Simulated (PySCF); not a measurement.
PySCF job for In(F)2(Cl)(NH3) (ClF₂H₃InN), SMILES N.[Cl][In]([F])[F] (of its parts, which are bonded in the computed structure), neutral, multiplicity 1, TDA-PBE/def2-SVPD. Geometry optimised at B3LYP-D3(BJ)/def2-SVP. The structure was generated by enumeration; whether it is a known compound was not checked. The def2 effective core potentials stand for the cores of In; spin–orbit coupling is left out.

```python
import numpy as np
from pyscf import gto, scf, dft, tdscf

mol = gto.M(
    atom='''
    In    0.20140929    0.14545509    0.00000000
    F     0.73889953    1.03384614    1.67205946
    F     0.73889956    1.03384615   -1.67205944
    Cl   -0.18538421   -2.17503490   -0.00000000
    N    -1.90755914    1.07445659   -0.00000002
    H    -2.66511469    0.38821700   -0.00000002
    H    -1.99984349    1.66482490   -0.83048023
    H    -1.99984350    1.66482490    0.83048021
    ''',
    basis='def2-SVPD',
    ecp={'In': 'def2-svp'},
    charge=0,
    spin=0,
    symmetry=True,
    max_memory=1600,
    verbose=4,
)
mf = dft.RKS(mol, xc='pbe').density_fit(auxbasis='def2-universal-jkfit')
mf.grids.level = 3
mf.conv_tol = 1e-9
mf.max_cycle = 100
mf.kernel()
mf.grids = dft.Grids(mol).set(level=1).build(with_non0tab=True)  # coarser grid for the response kernel
td = tdscf.TDA(mf)
td.singlet = True
td.nstates = 10
td.conv_tol = 1e-4
td.positive_eig_threshold = 1e-6
td.kernel(x0=td.get_init_guess(mf, 15))
td.analyze()
tt = tdscf.TDA(mf)
tt.singlet = False
tt.nstates = 4
tt.conv_tol = 1e-4
tt.positive_eig_threshold = 1e-6
tt.kernel(x0=tt.get_init_guess(mf, 9))
tt.analyze(verbose=3)
```

Program output:

```
PySCF version 2.14.0

[INPUT] verbose = 4
[INPUT] num. atoms = 8
[INPUT] num. electrons = 66
[INPUT] charge = 0
[INPUT] spin (= nelec alpha-beta = 2S) = 0
[INPUT] symmetry True subgroup None
[INPUT] Mole.unit = angstrom
[INPUT] Symbol           X                Y                Z      unit          X                Y                Z       unit  Magmom
[INPUT]  1 In     0.201409290000   0.145455090000   0.000000000000 AA    0.380608397043   0.274870283524   0.000000000000 Bohr   0.0
[INPUT]  2 F      0.738899530000   1.033846140000   1.672059460000 AA    1.396317745270   1.953686059539   3.159734443388 Bohr   0.0
[INPUT]  3 F      0.738899560000   1.033846150000  -1.672059440000 AA    1.396317801962   1.953686078436  -3.159734405594 Bohr   0.0
[INPUT]  4 Cl    -0.185384210000  -2.175034900000   0.000000000000 AA   -0.350325384719  -4.110220272371   0.000000000000 Bohr   0.0
[INPUT]  5 N     -1.907559140000   1.074456590000  -0.000000020000 AA   -3.604764341011   2.030428687834  -0.000000037795 Bohr   0.0
[INPUT]  6 H     -2.665114690000   0.388217000000  -0.000000020000 AA   -5.036336854655   0.733623806900  -0.000000037795 Bohr   0.0
[INPUT]  7 H     -1.999843490000   1.664824900000  -0.830480230000 AA   -3.779156488094   3.146063106356  -1.569380186566 Bohr   0.0
[INPUT]  8 H     -1.999843500000   1.664824900000   0.830480210000 AA   -3.779156506992   3.146063106356   1.569380148771 Bohr   0.0

nuclear repulsion = 348.83894088713
point group symmetry = Cs
symmetry origin: [-4.22172856e-09 -7.03621433e-09  0.00000000e+00]
symmetry axis x: [1.00000000e+00 4.01230695e-09 2.64755021e-08]
symmetry axis y: [ 4.01230689e-09 -1.00000000e+00  2.48328938e-09]
symmetry axis z: [-2.64755021e-08  2.48328926e-09  1.00000000e+00]
num. orbitals of irrep A' = 92
num. orbitals of irrep A" = 57
number of shells = 61
number of NR pGTOs = 238
number of NR cGTOs = 149
basis = def2-SVPD
ecp = {'In': 'def2-svp'}


[settings echo left out]
init E= -884.458265865398
HOMO (A') = -0.641760748910247  LUMO (A') = -0.602368000310055  gap/eV = 1.07193
cycle= 1 E= -904.44832749277  delta_E=  -20  |g|= 2.53  |ddm|= 17.5
HOMO (A") = 0.0383910302163334  LUMO (A') = 0.0404062252724042  gap/eV = 0.05484
cycle= 2 E= -867.559098334217  delta_E= 36.9  |g|= 10.1  |ddm|= 17.8
HOMO (A') = -0.334567028408744  LUMO (A') = -0.179690297850158  gap/eV = 4.21441
cycle= 3 E= -905.825060107226  delta_E= -38.3  |g|= 0.671  |ddm|= 16.9
HOMO (A") = -0.163804142045269  LUMO (A') = -0.0942851247527701  gap/eV = 1.89171
cycle= 4 E= -905.599130324752  delta_E= 0.226  |g|= 1.09  |ddm|= 3.02
HOMO (A") = -0.283065011930249  LUMO (A') = -0.104223943824631  gap/eV = 4.86651
cycle= 5 E= -905.960454410633  delta_E= -0.361  |g|= 0.141  |ddm|= 1.74
HOMO (A") = -0.283762898146243  LUMO (A') = -0.110393735961893  gap/eV = 4.71762
cycle= 6 E= -905.961059632474  delta_E= -0.000605  |g|= 0.134  |ddm|= 0.223
HOMO (A") = -0.277730459417125  LUMO (A') = -0.111602949944117  gap/eV = 4.52056
cycle= 7 E= -905.96447946276  delta_E= -0.00342  |g|= 0.0283  |ddm|= 0.176
HOMO (A") = -0.278754696062741  LUMO (A') = -0.111582677268849  gap/eV = 4.54898
cycle= 8 E= -905.964631320935  delta_E= -0.000152  |g|= 0.0113  |ddm|= 0.0416
HOMO (A") = -0.279738851441468  LUMO (A') = -0.111692582544414  gap/eV = 4.57277
cycle= 9 E= -905.964660963699  delta_E= -2.96e-05  |g|= 0.00263  |ddm|= 0.0139
HOMO (A") = -0.279583340238855  LUMO (A') = -0.11151904581228  gap/eV = 4.57326
cycle= 10 E= -905.964662812704  delta_E= -1.85e-06  |g|= 0.000194  |ddm|= 0.00361
HOMO (A") = -0.279629679114034  LUMO (A') = -0.111536265343751  gap/eV = 4.57405
cycle= 11 E= -905.96466282335  delta_E= -1.06e-08  |g|= 4.39e-05  |ddm|= 0.000396
HOMO (A") = -0.279633555782315  LUMO (A') = -0.111538834779417  gap/eV = 4.57409
cycle= 12 E= -905.964662823777  delta_E= -4.27e-10  |g|= 1.12e-05  |ddm|= 7.38e-05
HOMO (A") = -0.279631608269881  LUMO (A') = -0.11153804744901  gap/eV = 4.57406
Extra cycle  E= -905.964662823739  delta_E= 3.82e-11  |g|= 1.87e-05  |ddm|= 3.44e-05
converged SCF energy = -905.964662823739
tot grids = 37544
Overwritten attributes  positive_eig_threshold  of <class 'pyscf.tdscf.rks.TDA'>


******** <class 'pyscf.tdscf.rks.TDA'> for <class 'pyscf.df.df_jk.DFSymAdaptedRKS'> ********
nstates = 10 singlet
deg_eia_thresh = 1.000e-03
wfnsym = None
conv_tol = 0.0001
eigh lindep = 1e-12
eigh level_shift = 0
eigh max_cycle = 100


Excitation energies (eV)
[4.7471171  4.81779866 5.37153627 5.42492217 5.44678622 5.53476664
 6.25694852 6.36436429 6.75050429 6.7892961 ]

** Singlet excitation energies and oscillator strengths **
Excited State   1:   A"      4.74712 eV    261.18 nm  f=0.0156
      33 -> 34       -0.70172
Excited State   2:   A'      4.81780 eV    257.35 nm  f=0.0163
      32 -> 34       -0.70321
Excited State   3:   A"      5.37154 eV    230.82 nm  f=0.0093
      29 -> 34       -0.31012
      30 -> 34       -0.62958
Excited State   4:   A"      5.42492 eV    228.55 nm  f=0.0074
      29 -> 34       -0.63282
      30 -> 34        0.29892
Excited State   5:   A'      5.44679 eV    227.63 nm  f=0.0636
      27 -> 34       -0.18539
      28 -> 34       -0.11653
      31 -> 34       -0.66325
Excited State   6:   A'      5.53477 eV    224.01 nm  f=0.0620
      28 -> 34        0.69036
      31 -> 34       -0.11039
Excited State   7:   A"      6.25695 eV    198.15 nm  f=0.0003
      33 -> 35       -0.70532
Excited State   8:   A'      6.36436 eV    194.81 nm  f=0.0082
      27 -> 34       -0.27539
      32 -> 35       -0.64752
Excited State   9:   A'      6.75050 eV    183.67 nm  f=0.0684
      27 -> 34       -0.40519
      31 -> 35        0.50256
      32 -> 35        0.18434
Excited State  10:   A"      6.78930 eV    182.62 nm  f=0.0340
      26 -> 34        0.52478
      29 -> 35       -0.41255
      30 -> 35        0.18079

** Transition electric dipole moments (AU) **
state          X           Y           Z        Dip. S.      Osc.
  1         0.0000     -0.0000     -0.3657      0.1338      0.0156
  2        -0.3709      0.0282     -0.0000      0.1383      0.0163
  3        -0.0000     -0.0000      0.2655      0.0705      0.0093
  4         0.0000      0.0000     -0.2363      0.0558      0.0074
  5         0.2193      0.6546      0.0000      0.4766      0.0636
  6        -0.5788      0.3495     -0.0000      0.4571      0.0620
  7        -0.0000      0.0000     -0.0448      0.0020      0.0003
  8        -0.2249     -0.0466      0.0000      0.0527      0.0082
  9         0.0270     -0.6427      0.0000      0.4138      0.0684
 10         0.0000     -0.0000     -0.4520      0.2043      0.0340

WARN: ECP detected. Skipping calculation of transition velocity and magnetic dipole moments, which have not yet been implemented.



******** <class 'pyscf.tdscf.rks.TDA'> for <class 'pyscf.df.df_jk.DFSymAdaptedRKS'> ********
nstates = 4 triplet
deg_eia_thresh = 1.000e-03
wfnsym = None
conv_tol = 0.0001
eigh lindep = 1e-12
eigh level_shift = 0
eigh max_cycle = 100


Excitation energies (eV)
[4.41953908 4.50667113 4.95123531 5.05551996]

** Triplet excitation energies and oscillator strengths **
Excited State   1:   A"      4.41954 eV    280.54 nm  f=0.0000
Excited State   2:   A'      4.50667 eV    275.11 nm  f=0.0000
Excited State   3:   A'      4.95124 eV    250.41 nm  f=0.0000
Excited State   4:   A"      5.05552 eV    245.25 nm  f=0.0000
```

The run converged.

Cost: very roughly 40 core-seconds.
